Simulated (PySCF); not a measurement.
PySCF input for B(F)(Me)2(NH3) (C₂H₉BFN), SMILES CB(C)F.N (of its parts, which are bonded in the computed structure), neutral, multiplicity 1, PBE0/def2-TZVP. Geometry: B3LYP-D3(BJ)/def2-SVP. The structure was generated by enumeration; whether it is a known compound was not checked.

```python
import numpy as np
from pyscf import gto, scf, dft, lo
from pyscf.data import radii
from pyscf.prop.polarizability import rks as pol

mol = gto.M(
    atom='''
    B     0.09882457   -0.14439631   -0.00000001
    F     1.47885798    0.15353577    0.00000002
    C    -0.40038610   -0.82150569    1.37363899
    H    -1.49807515   -0.93417126    1.43807809
    H     0.02295147   -1.83705598    1.45775396
    H    -0.06597047   -0.26758373    2.27089927
    C    -0.40038609   -0.82150549   -1.37363912
    H     0.02295148   -1.83705576   -1.45775425
    H    -1.49807513   -0.93417104   -1.43807825
    H    -0.06597045   -0.26758339   -2.27089931
    N    -0.55433459    1.42692252    0.00000011
    H    -1.57611591    1.42258055    0.00000011
    H    -0.23028264    1.93240483    0.82831748
    H    -0.23028263    1.93240495   -0.82831719
    ''',
    basis='def2-TZVP',
    charge=0,
    spin=0,
    symmetry=True,
    max_memory=1600,
    verbose=4,
)
mf = dft.RKS(mol, xc='pbe0').density_fit(auxbasis='def2-universal-jkfit')
mf.grids.level = 3
mf.conv_tol = 1e-10
mf.max_cycle = 100
mf.kernel()
mf.analyze()

# [left out here: the lines that compute and print the populations, bond orders and multipoles]
```

Log of the run:

```
PySCF version 2.14.0

[INPUT] verbose = 4
[INPUT] num. atoms = 14
[INPUT] num. electrons = 42
[INPUT] charge = 0
[INPUT] spin (= nelec alpha-beta = 2S) = 0
[INPUT] symmetry True subgroup None
[INPUT] Mole.unit = angstrom
[INPUT] Symbol           X                Y                Z      unit          X                Y                Z       unit  Magmom
[INPUT]  1 B      0.098824570000  -0.144396310000  -0.000000010000 AA    0.186751371678  -0.272869479298  -0.000000018897 Bohr   0.0
[INPUT]  2 F      1.478857980000   0.153535770000   0.000000020000 AA    2.794636559328   0.290140555624   0.000000037795 Bohr   0.0
[INPUT]  3 C     -0.400386100000  -0.821505690000   1.373638990000 AA   -0.756620073083  -1.552420763872   2.595801485124 Bohr   0.0
[INPUT]  4 H     -1.498075150000  -0.934171260000   1.438078090000 AA   -2.830951747517  -1.765327834840   2.717573735838 Bohr   0.0
[INPUT]  5 H      0.022951470000  -1.837055980000   1.457753960000 AA    0.043371992456  -3.471532677694   2.754755741400 Bohr   0.0
[INPUT]  6 H     -0.065970470000  -0.267583730000   2.270899270000 AA   -0.124666120609  -0.505659965090   4.291377676775 Bohr   0.0
[INPUT]  7 C     -0.400386090000  -0.821505490000  -1.373639120000 AA   -0.756620054185  -1.552420385927  -2.595801730789 Bohr   0.0
[INPUT]  8 H      0.022951480000  -1.837055760000  -1.457754250000 AA    0.043372011353  -3.471532261955  -2.754756289421 Bohr   0.0
[INPUT]  9 H     -1.498075130000  -0.934171040000  -1.438078250000 AA   -2.830951709722  -1.765327419100  -2.717574038194 Bohr   0.0
[INPUT] 10 H     -0.065970450000  -0.267583390000  -2.270899310000 AA   -0.124666082814  -0.505659322583  -4.291377752364 Bohr   0.0
[INPUT] 11 N     -0.554334590000   1.426922520000   0.000000110000 AA   -1.047540556473   2.696492763774   0.000000207870 Bohr   0.0
[INPUT] 12 H     -1.576115910000   1.422580550000   0.000000110000 AA   -2.978427410470   2.688287629633   0.000000207870 Bohr   0.0
[INPUT] 13 H     -0.230282640000   1.932404830000   0.828317480000 AA   -0.435171120842   3.651715890487   1.565293181390 Bohr   0.0
[INPUT] 14 H     -0.230282630000   1.932404950000  -0.828317190000 AA   -0.435171101945   3.651716117254  -1.565292633369 Bohr   0.0

nuclear repulsion = 187.147172449961
point group symmetry = Cs
symmetry origin: [-1.34980448e-09  4.94928255e-09  1.34980436e-09]
symmetry axis x: [1.00000000e+00 4.47833347e-09 3.14907554e-09]
symmetry axis y: [ 4.47833342e-09 -1.00000000e+00  1.41902125e-08]
symmetry axis z: [ 3.14907561e-09 -1.41902127e-08 -1.00000000e+00]
num. orbitals of irrep A' = 123
num. orbitals of irrep A" = 86
number of shells = 91
number of NR pGTOs = 302
number of NR cGTOs = 209
basis = def2-TZVP
ecp = {}


[settings echo left out]
init E= -261.038912416638
HOMO (A") = -0.357208035676564  LUMO (A') = -0.0111102567093759  gap/eV = 9.41780
cycle= 1 E= -260.867030802885  delta_E= 0.172  |g|= 0.705  |ddm|= 2.38
HOMO (A") = -0.144976197589969  LUMO (A') = -0.00177319996686265  gap/eV = 3.89675
cycle= 2 E= -260.801160921321  delta_E= 0.0659  |g|= 0.974  |ddm|= 1.98
HOMO (A") = -0.264948484956712  LUMO (A') = -0.00320329935298247  gap/eV = 7.12245
cycle= 3 E= -260.976789679048  delta_E= -0.176  |g|= 0.0958  |ddm|= 1.38
HOMO (A") = -0.275971695438816  LUMO (A') = -0.00111019987751959  gap/eV = 7.47936
cycle= 4 E= -260.978142274761  delta_E= -0.00135  |g|= 0.0417  |ddm|= 0.0926
HOMO (A") = -0.272456450598469  LUMO (A') = 0.00145486255736671  gap/eV = 7.45351
cycle= 5 E= -260.978490287113  delta_E= -0.000348  |g|= 0.00405  |ddm|= 0.0307
HOMO (A") = -0.272836439888625  LUMO (A') = 0.00101932068762522  gap/eV = 7.45199
cycle= 6 E= -260.978493444824  delta_E= -3.16e-06  |g|= 0.00123  |ddm|= 0.00518
HOMO (A") = -0.272762767196767  LUMO (A') = 0.00105593735776566  gap/eV = 7.45099
cycle= 7 E= -260.978493752246  delta_E= -3.07e-07  |g|= 0.000466  |ddm|= 0.00113
HOMO (A") = -0.272762402408887  LUMO (A') = 0.00103453072494375  gap/eV = 7.45039
cycle= 8 E= -260.978493795466  delta_E= -4.32e-08  |g|= 0.000119  |ddm|= 0.000392
HOMO (A") = -0.272771450009131  LUMO (A') = 0.00103727430547806  gap/eV = 7.45071
cycle= 9 E= -260.978493798445  delta_E= -2.98e-09  |g|= 1.46e-05  |ddm|= 8.87e-05
HOMO (A") = -0.272769916658564  LUMO (A') = 0.00103719642407185  gap/eV = 7.45067
cycle= 10 E= -260.978493798496  delta_E= -5.06e-11  |g|= 4.28e-06  |ddm|= 1.46e-05
HOMO (A") = -0.272770014704257  LUMO (A') = 0.00103765386612764  gap/eV = 7.45069
Extra cycle  E= -260.978493798497  delta_E= -9.66e-13  |g|= 3.41e-06  |ddm|= 6.74e-06
converged SCF energy = -260.978493798497
**** SCF Summaries ****
Total Energy =                        -260.978493798497027
Nuclear Repulsion Energy =             187.147172449960806
One-electron Energy =                 -727.635896382758460
Two-electron Energy =                  279.510230134300627
Two-electron Coulomb Energy =          314.934292037955174
DFT Exchange-Correlation Energy =      -35.424061903654561
[...]
pop of  1 F 4f-3          0.00006
pop of  1 F 4f-2          0.00000
pop of  1 F 4f-1          0.00001
pop of  1 F 4f+0          0.00002
pop of  1 F 4f+1          0.00006
pop of  1 F 4f+2          0.00002
pop of  1 F 4f+3          0.00007
pop of  2 C 1s            1.99990
pop of  2 C 2s            1.05106
pop of  2 C 3s            0.00178
pop of  2 C 4s            0.00161
pop of  2 C 5s            0.00007
pop of  2 C 2px           1.10417
pop of  2 C 2py           1.14020
pop of  2 C 2pz           1.17072
pop of  2 C 3px           0.00201
pop of  2 C 3py           0.00103
pop of  2 C 3pz           0.00131
pop of  2 C 4px           0.00030
pop of  2 C 4py           0.00023
pop of  2 C 4pz           0.00042
pop of  2 C 3dxy          0.00042
pop of  2 C 3dyz          0.00063
pop of  2 C 3dz^2         0.00070
pop of  2 C 3dxz          0.00024
pop of  2 C 3dx2-y2       0.00105
pop of  2 C 4dxy          0.00021
pop of  2 C 4dyz          0.00015
pop of  2 C 4dz^2         0.00034
pop of  2 C 4dxz          0.00019
pop of  2 C 4dx2-y2       0.00021
pop of  2 C 4f-3          0.00002
pop of  2 C 4f-2          0.00002
pop of  2 C 4f-1          0.00081
pop of  2 C 4f+0          0.00005
pop of  2 C 4f+1          0.00037
pop of  2 C 4f+2          0.00002
pop of  2 C 4f+3          0.00072
pop of  3 H 1s            0.89782
pop of  3 H 2s            0.00294
pop of  3 H 3s            0.00171
pop of  3 H 2px           0.00064
pop of  3 H 2py           0.00012
pop of  3 H 2pz           0.00012
pop of  4 H 1s            0.87219
pop of  4 H 2s            0.00368
pop of  4 H 3s            0.00198
pop of  4 H 2px           0.00014
pop of  4 H 2py           0.00051
pop of  4 H 2pz           0.00009
pop of  5 H 1s            0.89912
pop of  5 H 2s            0.00369
pop of  5 H 3s            0.00177
pop of  5 H 2px           0.00014
pop of  5 H 2py           0.00017
pop of  5 H 2pz           0.00051
pop of  6 C 1s            1.99990
pop of  6 C 2s            1.05106
pop of  6 C 3s            0.00178
pop of  6 C 4s            0.00161
pop of  6 C 5s            0.00007
pop of  6 C 2px           1.10417
pop of  6 C 2py           1.14020
pop of  6 C 2pz           1.17072
pop of  6 C 3px           0.00201
pop of  6 C 3py           0.00103
pop of  6 C 3pz           0.00131
pop of  6 C 4px           0.00030
pop of  6 C 4py           0.00023
pop of  6 C 4pz           0.00042
pop of  6 C 3dxy          0.00042
pop of  6 C 3dyz          0.00063
pop of  6 C 3dz^2         0.00070
pop of  6 C 3dxz          0.00024
pop of  6 C 3dx2-y2       0.00105
pop of  6 C 4dxy          0.00021
pop of  6 C 4dyz          0.00015
pop of  6 C 4dz^2         0.00034
pop of  6 C 4dxz          0.00019
pop of  6 C 4dx2-y2       0.00021
pop of  6 C 4f-3          0.00002
pop of  6 C 4f-2          0.00002
pop of  6 C 4f-1          0.00081
pop of  6 C 4f+0          0.00005
pop of  6 C 4f+1          0.00037
pop of  6 C 4f+2          0.00002
pop of  6 C 4f+3          0.00072
pop of  7 H 1s            0.87219
pop of  7 H 2s            0.00368
pop of  7 H 3s            0.00198
pop of  7 H 2px           0.00014
pop of  7 H 2py           0.00051
pop of  7 H 2pz           0.00009
pop of  8 H 1s            0.89782
pop of  8 H 2s            0.00294
pop of  8 H 3s            0.00171
pop of  8 H 2px           0.00064
pop of  8 H 2py           0.00012
pop of  8 H 2pz           0.00012
pop of  9 H 1s            0.89912
pop of  9 H 2s            0.00369
pop of  9 H 3s            0.00177
pop of  9 H 2px           0.00014
pop of  9 H 2py           0.00017
pop of  9 H 2pz           0.00051
pop of  10 N 1s           1.99993
pop of  10 N 2s           1.30783
pop of  10 N 3s           0.00133
pop of  10 N 4s           0.00198
pop of  10 N 5s           0.00008
pop of  10 N 2px          1.29296
pop of  10 N 2py          1.45577
pop of  10 N 2pz          1.27312
pop of  10 N 3px          0.00202
pop of  10 N 3py          0.00242
pop of  10 N 3pz          0.00111
pop of  10 N 4px          0.00099
pop of  10 N 4py          0.00051
pop of  10 N 4pz          0.00086
pop of  10 N 3dxy         0.00061
pop of  10 N 3dyz         0.00252
pop of  10 N 3dz^2        0.00103
pop of  10 N 3dxz         0.00034
pop of  10 N 3dx2-y2      0.00193
pop of  10 N 4dxy         0.00009
pop of  10 N 4dyz         0.00004
pop of  10 N 4dz^2        0.00006
pop of  10 N 4dxz         0.00003
pop of  10 N 4dx2-y2      0.00009
pop of  10 N 4f-3         0.00002
pop of  10 N 4f-2         0.00006
pop of  10 N 4f-1         0.00067
pop of  10 N 4f+0         0.00001
pop of  10 N 4f+1         0.00047
pop of  10 N 4f+2         0.00002
pop of  10 N 4f+3         0.00051
pop of  11 H 1s           0.72627
pop of  11 H 2s           0.00536
pop of  11 H 3s           0.00433
pop of  11 H 2px          0.00083
pop of  11 H 2py          0.00061
pop of  11 H 2pz          0.00009
pop of  12 H 1s           0.72524
pop of  12 H 2s           0.00616
pop of  12 H 3s           0.00442
pop of  12 H 2px          0.00033
pop of  12 H 2py          0.00052
pop of  12 H 2pz          0.00065
pop of  13 H 1s           0.72524
pop of  13 H 2s           0.00616
pop of  13 H 3s           0.00442
pop of  13 H 2px          0.00033
pop of  13 H 2py          0.00052
pop of  13 H 2pz          0.00065
 [note: PySCF takes these on meta-Lowdin orbitals]
 ** Mulliken atomic charges  **
charge of    0B =      0.31062
charge of    1F =     -0.41252
charge of    2C =     -0.48094
charge of    3H =      0.09665
charge of    4H =      0.12140
charge of    5H =      0.09460
charge of    6C =     -0.48094
charge of    7H =      0.12140
charge of    8H =      0.09665
charge of    9H =      0.09460
charge of   10N =     -0.34941
charge of   11H =      0.26251
charge of   12H =      0.26268
charge of   13H =      0.26268
Dipole moment(X, Y, Z, Debye): -3.02906,  4.10459,  0.00000
Mulliken charges [ 0.1973 -0.3363 -0.4691  0.1041  0.1293  0.1018 -0.4691  0.1293  0.1041
  0.1018 -0.4382  0.2756  0.2847  0.2847] spin [0. 0. 0. 0. 0. 0. 0. 0. 0. 0. 0. 0. 0. 0.]
lowdin charges [-1.0828  0.1784 -0.2956  0.1286  0.1445  0.1284 -0.2956  0.1445  0.1286
  0.1284  0.112   0.1921  0.1943  0.1943] spin [0. 0. 0. 0. 0. 0. 0. 0. 0. 0. 0. 0. 0. 0.]
meta_lowdin charges [ 0.3106 -0.4125 -0.4809  0.0967  0.1214  0.0946 -0.4809  0.1214  0.0967
  0.0946 -0.3494  0.2625  0.2627  0.2627] spin [0. 0. 0. 0. 0. 0. 0. 0. 0. 0. 0. 0. 0. 0.]
IAO charges [ 0.4059 -0.4338 -0.5934  0.1241  0.1509  0.1229 -0.5934  0.1509  0.1241
  0.1229 -0.4737  0.2973  0.2976  0.2976] spin [0. 0. 0. 0. 0. 0. 0. 0. 0. 0. 0. 0. 0. 0.]
bond order B1-F2: Mayer 1.092, Wiberg (Lowdin) 1.802
bond order B1-C3: Mayer 1.018, Wiberg (Lowdin) 1.248
bond order B1-H4: Mayer 0.029, Wiberg (Lowdin) 0.110
bond order C3-H4: Mayer 0.945, Wiberg (Lowdin) 0.881
bond order B1-H5: Mayer 0.011, Wiberg (Lowdin) 0.115
bond order C3-H5: Mayer 0.963, Wiberg (Lowdin) 0.868
bond order B1-H6: Mayer 0.012, Wiberg (Lowdin) 0.111
bond order C3-H6: Mayer 0.957, Wiberg (Lowdin) 0.879
bond order B1-C7: Mayer 1.018, Wiberg (Lowdin) 1.248
bond order C3-C7: Mayer -0.063, Wiberg (Lowdin) 0.110
bond order B1-H8: Mayer 0.011, Wiberg (Lowdin) 0.115
bond order C7-H8: Mayer 0.963, Wiberg (Lowdin) 0.868
bond order B1-H9: Mayer 0.029, Wiberg (Lowdin) 0.110
bond order C7-H9: Mayer 0.945, Wiberg (Lowdin) 0.881
bond order B1-H10: Mayer 0.012, Wiberg (Lowdin) 0.111
bond order C7-H10: Mayer 0.957, Wiberg (Lowdin) 0.879
bond order B1-N11: Mayer 0.582, Wiberg (Lowdin) 0.957
bond order N11-H12: Mayer 0.914, Wiberg (Lowdin) 0.917
bond order N11-H13: Mayer 0.907, Wiberg (Lowdin) 0.910
bond order N11-H14: Mayer 0.907, Wiberg (Lowdin) 0.910
dipole / D [-3.0291  4.1046  0.    ] traceless quadrupole (Buckingham) / D A [[-4.8033 -4.9958 -0.    ]
 [-4.9958  8.8511  0.    ]
 [-0.      0.     -4.0477]]
ESP charges [ 1.1407 -0.5085 -0.8639  0.1464  0.1653  0.1477 -0.8639  0.1653  0.1464
  0.1477 -0.9752  0.3825  0.3848  0.3848]
Isotropic polarizability 51.6064207916
Polarizability anisotropy 6.12190679424
```

The run converged.
